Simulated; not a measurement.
`[AlH2]/[N]=C\[SeH]` + `C=CCl` → `C=C(Cl)[SeH]` + `C=[N][AlH2]` at 700 K and 1 bar (formal exchange of groups at the Se–C bond).

Gas-phase electronic energies from the program, PBE0-D4/def2-TZVP geometries. CCSD(T)/CBS is the MP2 limit (def2-TZVPP, def2-QZVPP) plus CCSD(T) − MP2 in def2-TZVPP, frozen cores. This one scheme is used for every species. For Se outer-core shells are correlated without core-valence functions, which leaves a few kJ/mol of doubt a bond. Scalar relativity is left out up to krypton. One conformer a species, not always the lowest.

| species | CCSD(T)/CBS energy (Eh) | H − E (kJ/mol) | S (J/(mol·K)) |
| --- | --- | --- | --- |
| `[AlH2]/[N]=C\[SeH]` | -2737.86550 | 178.3 | 441.6 |
| `C=CCl` | -537.65823 | 153.0 | 322.7 |
| `C=C(Cl)[SeH]` | -2938.35629 | 163.7 | 399.9 |
| `C=[N][AlH2]` | -337.15304 | 166.3 | 356.2 |

H − E and S are ideal-gas, rigid-rotor, harmonic terms from PBE0-D4/def2-TZVP, for one conformer and one mirror image of each species. 1 Eh = 2625.50 kJ/mol, R = 8.31446 J/(mol·K).

By hand: ΔE, ΔH, ΔS and ΔG.

ΔE = (-2938.35629) + (-337.15304) − (-2737.86550) − (-537.65823) = 0.01440 Eh = 37.8 kJ/mol. Δ(H − E) = 163.7 + 166.3 − 178.3 − 153.0 = -1.3, so ΔH = 36.5 kJ/mol. ΔS = 399.9 + 356.2 − 441.6 − 322.7 = -8.2 J/(mol·K). ΔG = 36.5 − 700 × (-8.2)/1000 = 42.2 kJ/mol.

By hand: the equilibrium constant, and the temperature at which ΔG would vanish if ΔH and ΔS stayed fixed.

log₁₀ K = −ΔG/(RT ln 10) = -3.1. ΔH and −TΔS have one sign here, so there is no such temperature.

The number of gas molecules stays the same, so ΔS is small and ΔH decides. A doubt of 5 kJ/mol in ΔE shifts log₁₀ K by 0.4 here. Other conformers and mirror images would add mixing entropy, several J/(mol·K) or more a flexible species. These are equilibria of isolated gas molecules and say nothing of rates. Largest T1 diagnostic: 0.015 (customary marks: 0.02 for closed shells, 0.045 for open ones).

ΔS is within the doubt of such terms, so its sign, and with it that verdict, could turn.

Wall times of runs on species here (6 to 8 atoms): PBE0-D4/def2-TZVPP single point (4 runs), 0.6 to 4.7 s each on 2 to 4 threads; PBE0-D4/def2-TZVP relaxation (4 runs), 4.2 to 47 s each on 2 to 4 threads; MP2/def2-QZVPP single point (3 runs), 8.5 to 31 s each on 2 threads; CCSD(T)/def2-QZVPP single point, 41 s on 4 threads; CCSD(T)/def2-TZVPP single point (4 runs), 4.2 s to 2.3 min each on 2 to 4 threads; PBE0-D4/def2-TZVP vibrational analysis (4 runs), 15 s to 3 min each on 2 to 4 threads. They ran on various Arm Neoverse and Intel Xeon processors. The hosts were shared, and the program was a development build.
